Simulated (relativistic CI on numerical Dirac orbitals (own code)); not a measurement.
Level scheme of Db⁹⁸⁺

Calculated at this level of theory: Dirac-Coulomb-Breit CI, separate exchange-only KLI orbitals for each configuration, a model potential for QED, unscaled Slater integrals (own radial code, finite nucleus).

Configuration list (outside the closed core 1s2): 2s²2p³, 2s2p⁴, 2p⁵, 2s²2p²3s, 2s²2p²3p, 2s²2p²3d, 2p⁴3s, 2p⁴3p, 2s2p³3s, 2p⁴3d, 2s2p³3p, 2s²2p²4s, 2s2p³3d, 2s²2p²4p, 2s²2p²4d, 2s²2p²4f, 2s²2p3s², 2s²2p3s3p, 2s²2p3s3d, 2s²2p²5s, 2s²2p3p², 2s²2p²5p, 2s²2p²5d, 2s²2p²5f, 2s²2p²5g, 2s²2p3p3d, 2s2p²3s², 2s²2p3d², 2s2p³4s, 2s2p³4p, 2s2p³4d, 2s2p²3s3p, 2s2p³4f, 2s2p²3s3d, 2s2p²3p², 2s2p²3p3d. Levels of other configurations are missing.

The lowest level is 2s²2p³ ²P°3/2, with 50 % of that term; Hund's rules for 2s²2p³ give ⁴S° with J = 3/2, of which the calculation keeps J, while another term leads.

```tsv
No.	Configuration	Term	J	E (Ry)	%	Landé g
1	2s²2p³	²P°	3/2	0.00	50	1.262
2	2s²2p³	⁴S°	3/2	572.87	56	1.400
3	2s²2p³	²D°	5/2	574.02	100	1.116
4	2s²2p³	²P°	1/2	581.46	100	0.548
5	2s2p⁴(3P)	⁴P	5/2	618.28	68	1.387
6	2s2p⁴(1S)	²S	1/2	631.69	66	1.896
7	2s2p⁴(3P)	²P	3/2	631.89	54	1.133
8	2s²2p³	²P°	3/2	1157.73	50	1.254
9	2s2p⁴(3P)	⁴P	3/2	1196.07	87	1.561
10	2s2p⁴(1D)	²D	5/2	1199.00	68	1.238
11	2s2p⁴(1D)	²D	3/2	1208.82	58	0.944
12	2s2p⁴(3P)	²P	1/2	1208.89	66	1.296
13	2p²(3P)3s	⁴P	1/2	1256.85	45	1.956
14	2p⁵	²P°	3/2	1259.08	99	1.258
15	2p²(1S)3p	²P°	1/2	1270.59	48	0.618
16	2p²(1S)3p	²P°	3/2	1440.68	36	1.301
17	2p²(1S)3d	²D	3/2	1450.23	44	0.766
18	2p²(1S)3d	²D	5/2	1486.96	38	1.170
19	2s2p⁴(3P)	⁴P	1/2	1787.46	43	1.864
20	2p²(3P)3s	⁴P	3/2	1833.02	88	1.618
21	2p²(1D)3s	²D	5/2	1833.99	66	1.256
22	2p²(3P)3s	²P	1/2	1834.23	67	1.261
23	2p²(1D)3s	²D	3/2	1835.03	64	0.897
24	2p⁵	²P°	1/2	1837.34	100	0.548
25	2p²(3P)3p	⁴P°	1/2	1846.19	50	1.704
26	2p²(3P)3p	⁴D°	3/2	1846.45	53	1.080
27	2p²(1D)3p	²F°	5/2	1846.96	51	0.991
28	2p²(1D)3p	²P°	3/2	1854.27	43	1.257
29	2s2p³(2P°)<3P°>3s	⁴P°	5/2	1873.89	50	1.528
30	2p²(3P)4s	⁴P	1/2	1875.13	45	1.976
31	2s2p³(2P°)<3P°>3s	²P°	3/2	1877.84	35	1.359
32	2p²(1S)4p	²P°	1/2	1880.57	47	0.644
33	2s2p³(2P°)<1P°>3s	²P°	1/2	1886.17	43	0.804
34	2s2p³(2P°)<1P°>3s	²P°	3/2	1887.69	41	1.338
35	2s2p³(2P°)<3P°>3p	²D	5/2	1888.46	27	1.263
36	2s2p³(2P°)<3P°>3p	⁴P	3/2	1888.87	30	1.585
37	2s2p³(2P°)<1P°>3p	²D	3/2	1899.64	37	0.935
38	2s2p³(2P°)<1P°>3p	²P	1/2	1899.65	37	1.252
39	2p²(1S)4p	²P°	3/2	1950.63	37	1.315
40	2p²(1S)4d	²D	3/2	1954.25	44	0.781
41	2p²(1S)4d	²D	5/2	1969.92	38	1.183
42	2p²(1S)4f	²F°	5/2	1971.45	43	0.840
43	2p²(1S)4f	²F°	7/2	1978.46	38	1.126
44	2p²(3P)3p	⁴D°	5/2	2015.64	50	1.383
45	2p²(1D)3p	²P°	1/2	2015.97	38	1.535
```

Energies count from the lowest computed level; ° marks odd parity. Percentages are summed over parent terms; the parents shown are those of the largest component, closed shells are left out there, and <> holds an intermediate term.

The mean weight of the leading LS term, summed over parents, in these 45 levels is 54 %, and that of the leading jj configuration (from the same eigenvectors) 100 %, so jj coupling describes them better and the LS labels are nominal.

At this charge energies of transitions that change n are usually good to better than 1 %, and those within a shell (Δn = 0) to a few per cent.

LS names give the leading component of a level, which can be under half, so a name can repeat, a term be missing and a line seem to break the LS rules.

The calculation behind this took 2.4 s on one thread (processor not recorded).
